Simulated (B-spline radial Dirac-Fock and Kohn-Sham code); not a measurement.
## Es³⁺: L3-M23M23 lines in intermediate coupling

System: einsteinium as Es³⁺, 1s2 2s2 2p6 3s2 3p6 3d10 4s2 4p6 4d10 4f14 5s2 5p6 5d10 5f10 6s2 6p6.

Model: Dirac-Fock energy differences between relaxed states, corrected for Breit and QED terms. Program: an atomic code on a B-spline grid. The two-hole levels come from diagonalising the Coulomb interaction among the jj configurations; intensities are independent-particle Coulomb rates. Kinetic energies are from the vacuum level. Correlation and solid-state effects are left out. Open outer shells are spectators and are not coupled to the holes.

```csv
kinetic energy (eV),J,leading jj holes (weight),leading LS term (weight),intensity (%)
7091.7,0,M2M2 (1.00),³P0 (0.66),0.0
8405.5,2,M2M3 (1.00),¹D2 (0.67),33.8
8418.8,1,M2M3 (1.00),³P1 (1.00),14.8
9690.5,0,M3M3 (1.00),¹S0 (0.66),12.2
9717.5,2,M3M3 (1.00),³P2 (0.67),39.2
```

The strongest line, by its leading LS label ³P2, lies at 9717.5 eV. The mean weight of the leading component is 1.00 in jj and 0.73 in LS coupling, so jj labels describe these levels better.

Values without a named source are computed, but for edge energies of neutral atoms, which are taken from tables.
